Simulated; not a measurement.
Input (revPBE/def2-TZVPD):

Input:
```yaml
crystal:
  periodic: [false, false, false]
  atoms:
    - {symbol: Ga, position_ang: [0.45287294, 0.06708787, 0.00156405]}
    - {symbol: F, position_ang: [-0.93575684, 0.95768398, -0.92251870]}
    - {symbol: F, position_ang: [-0.62413884, -1.18876443, 0.91713142]}
basis:
  gaussian:
    orbitals: def2-TZVPD
hamiltonian:
  xc: {name: revPBE}
total_charge: -1
output: {forces: true}
```

Output:

```
Functional definition: revPBE
integrals: 0.05 GiB planned
770 factors; their error is unknown
mean field: 0.36 GiB planned
mean field evaluation 1: about -57809.3578 eV, gradient 4.9e1 eV
mean field evaluation 2: about -57799.9874 eV, gradient 9.8e1 eV
mean field evaluation 4: about -57812.7063 eV, gradient 5.4e0 eV
mean field evaluation 8: about -57812.7443 eV, gradient 7.8e-3 eV
mean field evaluation 16: about -57812.7255 eV, gradient 1.4e-5 eV
mean field -57812.72552007 eV, -2124.5784759897 hartree, gradient 1.4e-5 eV, S^2 0.000000; 0 other end points of the search recorded, 0 dependent functions left out
the calculation of the forces begins
reference -57812.72556745 eV, -2124.5784777308 hartree; 25, 25 occupied and 109, 109 virtual orbitals, 770 factors
Total energy: -57812.72556745 eV, -2124.5784777308 hartree
Atom 0 at     0.452873     0.067088     0.001564 Å, force     0.327685     0.048543     0.001132 eV/Å
Atom 1 at    -0.935757     0.957684    -0.922519 Å, force    -0.192941     0.176160    -0.172349 eV/Å
Atom 2 at    -0.624139    -1.188764     0.917131 Å, force    -0.134744    -0.224703     0.171217 eV/Å
Dipole moment:     0.291109     0.043124     0.001005 e Å
```
